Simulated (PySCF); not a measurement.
Compounds:

A. SMILES FC([C@]1(C#N)CC(=C)[SiH2]1)F
B. SMILES CCn1nncc1C
C. `InChI=1S/C6H4FOP/c7-6-5(4-8)2-1-3-9-6/h1-4H`

Spectrum 1. $^{1}$H NMR (500 MHz, computed): δ 7.51 (s, 1H), 4.38 (q, 2H), 2.43 (s, 3H), 1.39 (t, 3H). $^{13}$C{$^{1}$H} NMR (computed): δ 137.5 (CH), 137.0 (C), 44.2 (CH2), 18.6 (CH3), 10.6 (CH3).

Spectrum 2. $^{1}$H NMR (500 MHz, computed): δ 10.85 (m, 1H), 9.36 (m, 1H), 8.57 (m, 1H), 8.11 (m, 1H). $^{13}$C{$^{1}$H} NMR (computed): δ 215.7 (C), 191.3 (CH), 173.6 (CH), 137.6 (CH), 135.7 (CH), 132.3 (C).

Spectrum 3. $^{1}$H NMR (500 MHz, computed): δ 6.32 (m, 1H), 6.29 (br s, 1H), 6.05 (br s, 1H), 5.45 (m, 1H), 5.23 (m, 1H), 3.31 (m, 1H), 3.27 (m, 1H). $^{13}$C{$^{1}$H} NMR (computed): δ 150.6 (C), 140.7 (CH2), 125.1 (C), 123.0 (CH), 43.0 (CH2), 26.5 (C).

Computed data (PySCF 2.14.0 with density-fitted response routines): σ from GIAO-PBE0/pcSseg-1, GFN2-xTB structure. Rapidly exchanging positions averaged, a single conformation, isolated molecule, relativity neglected.

δ = σ(ref) − σ, references computed at the same level: TMS for $^{1}$H (31.72 ppm) and $^{13}$C (186.93 ppm). Splittings of carbon signals by F and P are missing where no couplings were computed. Where no couplings were computed, multiplicities follow the n + 1 count of equivalent neighbours, and m marks all less simple cases (inequivalent or close neighbours, rings, F or P nearby). Shifts are as computed. Against solution values, carbons near 30 ppm lie about +3 ppm off and those near 130 ppm about +5 ppm. Of 1211 compounds with measured shifts, 218 miss one by over three times the rms of a fit or turn the order of signals round; such compounds aren't used in these exercises.

Match each spectrum to its structure.

## Answers

1–B, 2–C, 3–A.

- Spectrum 1 (B): 5 $^{13}$C signals; δC 44.2 is an sp3 CH2 bonded to N; δC 18.6 is a methyl carbon.
- Spectrum 2 (C): 6 $^{13}$C signals; δC 215.7 is an aromatic carbon bearing fluorine; δC 191.3 is an aldehyde carbonyl carbon.
- Spectrum 3 (A): 6 $^{13}$C signals; δC 150.6 is a fully substituted alkene carbon; δC 140.7 is a terminal =CH2 carbon.

Cost: 3 timed runs behind this (PBE0/pcSseg-1 NMR shielding; inputs of 13 to 17 atoms) took 44 to 77 s of wall time each, on one thread of Arm Neoverse N1 (where recorded). Some hosts were shared with other jobs.
